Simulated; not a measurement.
The californium ion Cf70+, 28 electrons, occupied as [Ar] 3d10. All-electron calculation, Dirac Kohn-Sham, LB94 model potential, spin-unpolarised, spherical densities, finite nucleus; Fermi nuclear charge, rms radius 5.84 fm (estimated from 0.836 A^(1/3) + 0.57 fm). Program: a radial shooting solver on a logarithmic mesh with Libxc functionals.

Unscreened Slater integrals over Kohn-Sham orbitals (eV). Large and small components are both included. Empty in this configuration: 4s1/2.

F0(3d5/2,3d5/2): 195.91
F2(3d5/2,3d5/2): 100.98
F4(3d5/2,3d5/2): 65.243
F0(3d5/2,3d3/2): 200.07
F2(3d5/2,3d3/2): 102.16
G2(3d5/2,3d3/2): 98.557
G4(3d5/2,3d3/2): 63.624
F0(3d5/2,3p3/2): 182.01
F2(3d5/2,3p3/2): 86.683
G1(3d5/2,3p3/2): 90.849
G3(3d5/2,3p3/2): 61.046
F0(3d5/2,3p1/2): 196.38
G3(3d5/2,3p1/2): 70.956
F0(3d5/2,4s1/2): 117.88
G2(3d5/2,4s1/2): 12.120
F0(3d3/2,3d3/2): 204.62
F2(3d3/2,3d3/2): 103.82
F0(3d3/2,3p3/2): 185.30
F2(3d3/2,3p3/2): 86.130
G1(3d3/2,3p3/2): 87.629
G3(3d3/2,3p3/2): 58.844
F0(3d3/2,3p1/2): 200.67
G1(3d3/2,3p1/2): 111.79
F0(3d3/2,4s1/2): 118.96
G2(3d3/2,4s1/2): 11.828
F0(3p3/2,3p3/2): 174.14
F2(3p3/2,3p3/2): 86.005
F0(3p3/2,3p1/2): 185.70
G2(3p3/2,3p1/2): 83.786
F0(3p3/2,4s1/2): 115.44
G1(3p3/2,4s1/2): 12.734
F0(3p1/2,3p1/2): 201.22
F0(3p1/2,4s1/2): 119.08
G1(3p1/2,4s1/2): 12.591
F0(4s1/2,4s1/2): 95.148

Timing: the calculation behind this took 0.1 s of wall time on one thread (processor not recorded).
